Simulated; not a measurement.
Relaxations of different proposals for one formula. H8O3Si3, drawn as O[SiH2][Si@H](O)O[SiH3]. Multiplicity 1 throughout.

Start A:

```xyz
14

O      0.5373     3.1208     0.2608
Si     0.0559     1.9021    -0.8472
Si     0.7151    -0.1013    -0.1036
O      0.2201    -1.2968    -1.2308
O     -0.0326    -0.4241     1.4155
Si    -0.9658    -1.8572     1.2177
H      1.0044     2.6305     0.9834
H     -1.4080     1.9125    -0.9875
H      0.6738     2.1589    -2.1563
H      2.1875    -0.1247    -0.0260
H      0.7447    -1.1028    -2.0480
H     -0.1235    -2.9674     0.7461
H     -1.5499    -2.2319     2.5137
H     -2.0591    -1.6185     0.2621
```
Charge 0, spin multiplicity 1.

The numbers are results of B3LYP (VWN5)/def2-TZVP, restricted, not measurements.

```tsv
	start	first stationary point	final structure	point group; torsions O1-Si2-Si3-O4, Si2-Si3-O5-Si6, H7-O1-Si2-Si3 (°)	ΔE (kcal/mol)
A	torsions set: O1-Si2-Si3-O4 = 180 deg, Si2-Si3-O5-Si6 = 120 deg, H7-O1-Si2-Si3 = 0 deg	minimum	same bonds	C1; 167, -167, -56	0.9
B	torsions set: O1-Si2-Si3-O4 = 0 deg, Si2-Si3-O5-Si6 = 120 deg, H7-O1-Si2-Si3 = 60 deg	minimum	same bonds	C1; 24, 179, 180	0.0
C	torsions set: O1-Si2-Si3-O4 = 60 deg, Si2-Si3-O5-Si6 = -120 deg, H7-O1-Si2-Si3 = -120 deg	minimum	same bonds	C1; 29, -125, -30	0.6
D	torsions set: O1-Si2-Si3-O4 = 180 deg, Si2-Si3-O5-Si6 = 180 deg, H7-O1-Si2-Si3 = 180 deg	very flat minimum	same bonds	C1; 174, -74, -179	0.7
E	torsions set: O1-Si2-Si3-O4 = 0 deg, Si2-Si3-O5-Si6 = 180 deg, H7-O1-Si2-Si3 = 60 deg	minimum	same bonds	C1; -43, -144, 45	0.5
F	force-field geometry of the drawing	minimum	same bonds	C1; 167, -167, -56	0.9
```

ΔE is the electronic energy of the final structure above the lowest one found. Bonds are judged by distance (1.2 times the sum of covalent radii, 1.32 for bridging hydrogen, 1.5 where pieces are held stiffly; atoms across a flat four-ring of two O, N, S or halogen bridges, and doubly bridged s-block atoms, are not joined). A few starts can't show that the lowest structure is among them.
